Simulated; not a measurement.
The numbers below are computed, except where a source is named.
Np, 93 electrons, occupied as [Rn] 5f4 6d1 7s2. Code: a radial shooting solver on a logarithmic mesh with Libxc functionals. Model: scalar-relativistic Kohn-Sham, BLYP, spin-unpolarised, spherical densities, finite nucleus; Fermi nuclear charge, rms radius 5.7436 fm.

Normalised radial functions P(r) = r R(r), r in bohr:

```
   r/bohr * 5p, o 6s, + 6p (the largest magnitude, 1.4, reaches the edge; | marks zero, & curves that meet)
 0.000631                             &o
 0.000869                             &o
 0.001197                             &o
 0.001648                             & o
 0.002269                             & o
 0.003125                             +*o
 0.004304                             +* o
 0.005927                             |+*o
 0.008228                             |+o*
  0.01133                             |o+ *
   0.0156                             o +   *
  0.02149                           o |  +   *
  0.02959                         o   |  +    *
  0.04075                         o   | +   *
  0.05612                            o+*
  0.07729                       *  +  |  o
   0.1064                  *      +   |    o
   0.1466                       *   + | o
   0.2019                        o    |   +   *
    0.278                      o      |     +         *
   0.3828                             +  &
   0.5272          *          +       |          o
    0.726  *                    +     | o
   0.9998            *  o             |     +
    1.388          o             *    |               +
    1.911                 o          *|              +
    2.632                         o   *       +
    3.625                            o*  +
    4.992                             &+
    6.874                             &
    9.467                             &
    13.04                             &
```

5p: eigenvalue -217.12 eV, 3 radial nodes at r = 0.0588, 0.168, 0.398 bohr, <r> = 0.735 bohr, 90 % of the charge inside 1.05 bohr. 6s: eigenvalue -49.654 eV, 5 radial nodes at r = 0.0151, 0.0622, 0.160, 0.352, 0.762 bohr, <r> = 1.44 bohr, 90 % of the charge inside 2.04 bohr. 6p: eigenvalue -23.782 eV, 4 radial nodes at r = 0.0586, 0.167, 0.383, 0.867 bohr, <r> = 1.78 bohr, 90 % of the charge inside 2.58 bohr.

The calculation behind this took 0.18 s of wall time on one thread (processor not recorded).
